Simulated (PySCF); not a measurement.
CH7O2PSi2.
Numbering: `[O:1]=[C:2]([OH:3])[SiH2:4][SiH2:5][PH2:6]` (hydrogens: H7 on O3; H8, H9 on Si4; H10, H11 on Si5; H12, H13 on P6)

Computed, not measured: PySCF, PBE0-D3(BJ)/def2-SVP geometry optimisation, gas phase.

(1) Give the optimised bond lengths and angles.

Results:

(1) 
```csv
bond,length (Å),order
O1=C2,1.206,double
C2–O3,1.338,single
C2–Si4,1.936,single
Si4–Si5,2.340,single
Si5–P6,2.266,single
O3–H7,0.974,single
"Si4–H8, Si4–H9",1.494,single
"Si5–H10, Si5–H11",1.496,single
"P6–H12, P6–H13",1.428,single
```

Bonds in one row agree within 0.01 Å and their mean is given. Orders are formal, as drawn. A selection of angles:
```csv
angle,degrees
O1–C2–O3,122.5
O1–C2–Si4,123.2
O3–C2–Si4,114.3
C2–O3–H7,106.9
C2–Si4–Si5,104.5
C2–Si4–H8,108.2
Si5–Si4–H8,113.7
H8–Si4–H9,109.0
Si4–Si5–P6,107.1
Si4–Si5–H10,109.2
P6–Si5–H10,108.4
P6–Si5–H11,114.3
H10–Si5–H11,108.6
Si5–P6–H12,92.5
H12–P6–H13,94.4
```

Torsions: O1–C2–Si4–Si5 2° (synperiplanar); C2–Si4–Si5–P6 60° (synclinal); H7–O3–C2–O1 0° (synperiplanar). The mirror-image conformer, all signs reversed, is as good.

P6 (three-coordinate phosphorus) is pyramidal (angles 94.4°, 94.1° and 92.5°, sum 281.0°, 0.86 Å off the plane of its three neighbours). The 2 C–O bonds span 1.206 Å (O1=C2, drawn double) to 1.338 Å (C2–O3, drawn single), a spread of 0.132 Å. Of the pairs four or more bonds apart, O1···H12 is among the closest relative to their van der Waals radii: 2.73 Å, 100 % of the sum of Bondi's values. Si5 (SiH2 silicon) is distorted tetrahedral (angles from 107.1° to 114.3°). Si4 (SiH2 silicon) is distorted tetrahedral (angles from 104.5° to 113.7°).

Point group: C1 (no symmetry element, even within 0.4 Å). No frequency check. The numbers are those of one conformer (O1–C2–O3–H 0°, O1–C2–Si4–Si5 2°, C2–Si4–Si5–P6 60°, Si4–Si5–P6–H -74° and -168°).

The PBE0-D3(BJ)/def2-SVP geometry optimisation behind this (13 atoms in its input) took 2.1 min on one thread of Arm Neoverse V2, with a peak memory of 0.55 GiB. The host was shared with other jobs.
